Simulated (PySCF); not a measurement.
Constitutional and geometric isomers with formula C2H7NO. Isolated molecules, 0 K electronic values unless said otherwise. One relaxed conformer stands for each flexible species; it need not be the lowest. Strings in code marks are SMILES.

The HOMO from two functionals at the same geometries (B3LYP-D3(BJ)/def2-TZVP), both in PySCF: PBE-D3(BJ)/def2-TZVP and B3LYP-D3(BJ)/def2-TZVP. B3LYP has the VWN-RPA correlation part, as in Gaussian. 

| species | PBE-D3(BJ)/def2-TZVP (eV) |
|---|---|
| `NCOC` | -5.66 |
| `CNCO` (C–N–C–O torsion 171°, N–C–O–H torsion -49°) | -5.34 |
| `C[C@H](O)N` | -5.90 |

What does B3LYP-D3(BJ)/def2-TZVP give for each?


- `NCOC`: -6.98
- `CNCO` (C–N–C–O torsion 171°, N–C–O–H torsion -49°): -6.57
- `C[C@H](O)N`: -7.19
Over these rows, drawn at random from the members with no instability flagged (it was tested for open shells, ions and some series alone), PBE minus B3LYP-D3(BJ): mean +1.28 eV, from +1.23 eV to +1.31 eV.
